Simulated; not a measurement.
Candidate structures and what became of them. W(O)2(OH). Multiplicity 2 throughout.

Start A:

```xyz
5

W     -0.4901     0.0033     0.8413
O     -1.2088    -1.2415    -0.0568
O     -1.2090     1.2485    -0.0571
O      1.0379     0.0033    -0.1134
H      1.8701    -0.0135    -0.6140
```
Charge 0, spin multiplicity 2.

Method: PBE0/def2-TZVP with def2 ECPs, unrestricted as run.

```tsv
	start	first stationary point	final structure	point group	ΔE (kcal/mol)
A	pyramidal, angles summing to 284°	first-order saddle (Cs; pyramidal, angles summing to 348°; against the end: sorted bond angles differing by up to 14°; H–O–W–O torsions 69° against 2/141°)	same bonds, pyramidal, angles summing to 350°	C1	0.0
B	ligands placed rigidly round W1: trigonal pyramidal	first-order saddle (Cs; pyramidal, angles summing to 348°; against the end: sorted bond angles differing by up to 14°; H–O–W–O torsions 69/70° against 2/140°)	same bonds, pyramidal, angles summing to 350°	C1	0.0
C	trigonal planar	minimum	same bonds, pyramidal, angles summing to 350°	C1	0.0
D	reference geometry (rough xTB geometry)	minimum	same bonds, pyramidal, angles summing to 350°	C1	0.0
E	T-shaped	minimum	same bonds, pyramidal, angles summing to 350°	C1	0.0
F	ligands placed rigidly round W1: trigonal planar	first-order saddle (Cs; pyramidal, angles summing to 348°; against the end: sorted bond angles differing by up to 14°; H–O–W–O torsions 69/70° against 2/140°)	same bonds, pyramidal, angles summing to 350°	C1	0.0
G	ligands placed rigidly round W1: T-shaped	minimum	same bonds, pyramidal, angles summing to 350°	C1	0.0
```

A symmetric start tends to keep its symmetry and may stop on a saddle point; such points were followed down their imaginary modes. ΔE is the electronic energy of the final structure above the lowest one found. Bonds are judged by distance (1.2 times the sum of covalent radii, 1.32 for bridging hydrogen, 1.5 where pieces are held stiffly; atoms across a flat four-ring of two O, N, S or halogen bridges, and doubly bridged s-block atoms, are not joined). A few starts can't show that the lowest structure is among them.
Spin–orbit coupling is left out, which matters for heavy atoms. The multiplicity was held at 2; other spin states were not compared, and one may lie lower.
